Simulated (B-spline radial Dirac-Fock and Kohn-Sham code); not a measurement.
# The M5-N45N45 Auger spectrum of Rn

System: the Rn atom, configuration [Xe] 4f14 5d10 6s2 6p6.

The run's input, task.json:

```json
{"items": [{
  "Z": 86,
  "q": 0,
  "cfg": [[1, 0, 2], [2, 0, 2], [2, 1, 6], [3, 0, 2], [3, 1, 6], [3, 2, 10], [4, 0, 2], [4, 1, 6], [4, 2, 10], [4, 3, 14], [5, 0, 2], [5, 1, 6], [5, 2, 10], [6, 0, 2], [6, 1, 6]],
  "A": 222,
  "rrms": 5.6915,
  "do": ["binding", "quiet", "double"]
}]}
```

Launch: `python xray_run.py task.json out`

Method: relaxed Dirac-Fock hole states (ΔSCF) with Breit and QED corrections and a finite nucleus. Computed with a radial B-spline solver. The two-hole levels come from diagonalising the Coulomb interaction among the jj configurations; intensities are independent-particle Coulomb rates. Kinetic energies are from the vacuum level. Correlation energy is missing from these numbers.

```tsv
kinetic energy (eV)	J	leading jj holes (weight)	leading LS term (weight)	intensity (%)
1707.7	0	N4N4 (0.98)	¹S0 (0.52)	0.3
1718.5	2	N4N4 (0.99)	³F2 (0.59)	0.6
1743.3	4	N4N5 (0.99)	¹G4 (0.87)	21.7
1744.2	1	N4N5 (1.00)	³P1 (1.00)	6.3
1746.0	2	N4N5 (0.99)	³P2 (0.51)	9.8
1750.2	3	N4N5 (1.00)	³F3 (1.00)	10.3
1766.1	0	N5N5 (0.98)	³P0 (0.52)	5.4
1774.7	2	N5N5 (1.00)	¹D2 (0.49)	19.0
1778.5	4	N5N5 (0.99)	³F4 (0.87)	26.6
```

The strongest line, by its leading LS label ³F4, lies at 1778.5 eV. The mean weight of the leading component is 0.99 in jj and 0.71 in LS coupling, so jj labels describe these levels better.
